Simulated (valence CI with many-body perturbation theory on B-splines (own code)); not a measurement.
Results of a calculation; reference values are marked as such.
## Basis-set convergence for Lv110+

Method: configuration interaction combined with many-body perturbation theory (CI+MBPT): four valence electrons over a frozen Dirac-Fock core [He], a basis of 9 s, 9 p, 8 d, 6 f, 3 g, 1 h functions for each j, with the one-electron correlation potential Σ1, the two-electron term Σ2, the three-electron term Σ3, Breit, model QED; selected CI, second order for the rest, scaled by the run's own slope (own B-spline code, finite nucleus).

The last digits are not significant, and no measured levels were compared; by estimate large intervals hold to a few tenths of a per cent, small ones and those within an open d or f shell to about a per cent. The start configuration was taken from a lighter ion of the sequence.

The reference run has the lowest level (2s^2 2p1/2^2) J=0 and an ionisation energy of 58244.1 eV. Its largest variational space holds 20000 state functions.

Levels are named by their leading jj configuration (3d3/2^4 stands for four electrons in 3d with j = 3/2), which in mixed levels can hold well under half, so a name can repeat and another be missing. Letters in brackets count levels of one name in rising energy.

Changed runs:
A. basis 6 s, 6 p, 5 d, 3 f, 1 g
B. basis 5 s, 5 p, 4 d, 2 f

Excitation energies of the reference run in eV, and shifts in cm⁻¹:

```csv
Level,Reference,A,B
(2s^2 2p1/2 2p3/2) J=1,13762,+2406,+2802
(2s^2 2p1/2 2p3/2) J=2,13768,+2806,+3541
(2s 2p1/2^2 2p3/2) J=2,14251,+2083,+1817
(2s 2p1/2^2 2p3/2) J=1,14429,+2008,+1867
(2s^2 2p3/2^2) J=2,27698,+3814,+4244
(2s^2 2p3/2^2) J=0,27826,+3521,+3970
(2s 2p1/2 2p3/2^2) J=2 [a],28011,+3316,+3074
(2s 2p1/2 2p3/2^2) J=3,28042,+4721,+5045
(2s 2p1/2 2p3/2^2) J=0,28220,+2682,+2473
(2s 2p1/2 2p3/2^2) J=2 [b],28250,+4170,+4595
(2s 2p1/2 2p3/2^2) J=1 [a],28256,+4151,+4276
(2s 2p1/2 2p3/2^2) J=1 [b],28258,+4164,+4235
Ionisation energy (eV),58244.1,+0.36,+0.37
```

Time and hardware: 3 timed runs behind this took 4.8 to 16 s of wall time each, on one thread of Arm Neoverse V1. The hosts were shared with other jobs, which can slow a run.
